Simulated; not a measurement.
Minus the highest occupied eigenvalue as an estimate of the ionisation energy, Fr to Fr19+. The LB94 potential has the -1/r tail that LDA and GGA lack but no energy functional. Method: non-relativistic Kohn-Sham, LB94 model potential, spin-polarised, spherical densities, point nucleus; open shells are filled with parallel spins first (spin-orbit coupling, left out, can overturn this in heavy ions); relativity is left out, which matters for an element this heavy; computed with a radial shooting solver on a logarithmic mesh with Libxc functionals.

Fr: configuration [Rn] 7s1; HOMO 7s up; -e(HOMO) (eV) 4.311; <r> (bohr) 5.41; IE, NIST (eV) 4.073; kind exp.
Fr+: configuration [Rn]; HOMO 6p; -e(HOMO) (eV) 22.379; <r> (bohr) 2.28; IE, NIST (eV) 22; kind semi-emp.
Fr2+: configuration [Hg] 6p5; HOMO 6p down; -e(HOMO) (eV) 31.937; <r> (bohr) 2.18; IE, NIST (eV) 34; kind semi-emp.
Fr3+: configuration [Hg] 6p4; HOMO 6p down; -e(HOMO) (eV) 42.195; <r> (bohr) 2.10; IE, NIST (eV) 39; kind theory
Fr4+: configuration [Hg] 6p3; HOMO 6p up; -e(HOMO) (eV) 53.291; <r> (bohr) 2.06; IE, NIST (eV) 50; kind theory
Fr5+: configuration [Hg] 6p2; HOMO 6p up; -e(HOMO) (eV) 64.444; <r> (bohr) 2.00; IE, NIST (eV) 67; kind theory
Fr6+: configuration [Hg] 6p1; HOMO 6p up; -e(HOMO) (eV) 76.137; <r> (bohr) 1.94; IE, NIST (eV) 80; kind theory
Fr7+: configuration [Hg]; HOMO 6s; -e(HOMO) (eV) 102.05; <r> (bohr) 1.73; IE, NIST (eV) 106; kind theory
Fr8+: configuration [Xe] 4f14 5d10 6s1; HOMO 6s up; -e(HOMO) (eV) 115.67; <r> (bohr) 1.70; IE, NIST (eV) 120; kind theory
Fr9+: configuration [Xe] 4f14 5d10; HOMO 5d; -e(HOMO) (eV) 184.95; <r> (bohr) 0.997; IE, NIST (eV) 179; kind theory
Fr10+: configuration [Xe] 4f14 5d9; HOMO 5d down; -e(HOMO) (eV) 206.80; <r> (bohr) 0.981; IE, NIST (eV) 200; kind theory
Fr11+: configuration [Xe] 4f14 5d8; HOMO 5d down; -e(HOMO) (eV) 229.21; <r> (bohr) 0.965; IE, NIST (eV) 222; kind theory
Fr12+: configuration [Xe] 4f14 5d7; HOMO 5d down; -e(HOMO) (eV) 252.18; <r> (bohr) 0.950; IE, NIST (eV) 245; kind theory
Fr13+: configuration [Xe] 4f14 5d6; HOMO 5d down; -e(HOMO) (eV) 275.72; <r> (bohr) 0.936; IE, NIST (eV) 269; kind theory
Fr14+: configuration [Xe] 4f14 5d5; HOMO 5d up; -e(HOMO) (eV) 301.87; <r> (bohr) 0.927; IE, NIST (eV) 293; kind theory
Fr15+: configuration [Xe] 4f14 5d4; HOMO 5d up; -e(HOMO) (eV) 326.31; <r> (bohr) 0.914; IE, NIST (eV) 324; kind theory
Fr16+: configuration [Xe] 4f14 5d3; HOMO 5d up; -e(HOMO) (eV) 351.23; <r> (bohr) 0.902; IE, NIST (eV) 349; kind theory
Fr17+: configuration [Xe] 4f14 5d2; HOMO 5d up; -e(HOMO) (eV) 376.63; <r> (bohr) 0.890; IE, NIST (eV) 375; kind theory
Fr18+: configuration [Xe] 4f14 5d1; HOMO 5d up; -e(HOMO) (eV) 402.54; <r> (bohr) 0.878; IE, NIST (eV) 400; kind theory
Fr19+: configuration [Xe] 4f14; HOMO 5p; -e(HOMO) (eV) 510.22; <r> (bohr) 0.809; IE, NIST (eV) 530; kind theory

Reference values: NIST Atomic Spectra Database (exp. = measured, semi-emp. = semi-empirical, theory = theoretical value adopted there). Relativity is left out here, which matters for elements this heavy. Open shells are spherical and high-spin; term and fine-structure splittings are not resolved.

Run times: 20 timed runs behind this took 0.34 to 9.1 s of wall time each (median 0.38 s), on one thread (processor not recorded).
